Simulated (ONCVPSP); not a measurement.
# Ce: ONCV pseudisation with PBE, fully relativistic reference atom.

```
Element                 : Ce
Generator               : ONCVPSP 4.0.1
Type                    : optimised norm-conserving Vanderbilt (ONCV)
Functional              : PBE
Relativity              : fully relativistic
Frozen core             : [Kr] 4d10 5s2
Valence charge          : 10
Reference configuration : 4f1 5p6 5d1 6s2
Partial waves           : 6s: rc 2.80 bohr, ncon 4, nbas 9, qcut 2.5 1/bohr, 1 projector; 5p: rc 2.20 bohr, ncon 4, nbas 9, qcut 6.2 1/bohr, 2 projectors, debl 1.5 Ha; 5d: rc 3.45 bohr, ncon 4, nbas 9, qcut 4 1/bohr, 2 projectors, debl 0.9 Ha; 4f: rc 1.85 bohr, ncon 4, nbas 9, qcut 8 1/bohr, 2 projectors, debl 0.9 Ha
Local potential         : polynomial inside 1.30 bohr (lpopt 5, dvloc0 4 Ha)
Core correction         : polynomial model core, fcfact 0.5
```

Open shells are filled in proportion to 2j + 1.

All-electron outer shells of the reference configuration (PBE, scalar-relativistic, ld1.x):

```
shell  level (eV)  outermost node (bohr)  outermost maximum (bohr)
   5s      -40.59                   0.75                      1.37
   5p      -23.22                   0.81                      1.55
   4f       -5.38                      –                      0.71
   6s       -3.74                   1.82                      3.72
   5d       -3.06                   0.92                      2.15
```

Does this generation succeed?

No. ONCVPSP 4.0.1 stopped with "optimize: ERROR ps0norm > uunorm, code will stop": the continuity conditions at rc already need more norm inside rc than the all-electron wave has, so norm conservation cannot be met. It happened in the s channel.

The ONCVPSP run behind this lasted 0.5 s of wall time on one thread (processor not recorded).
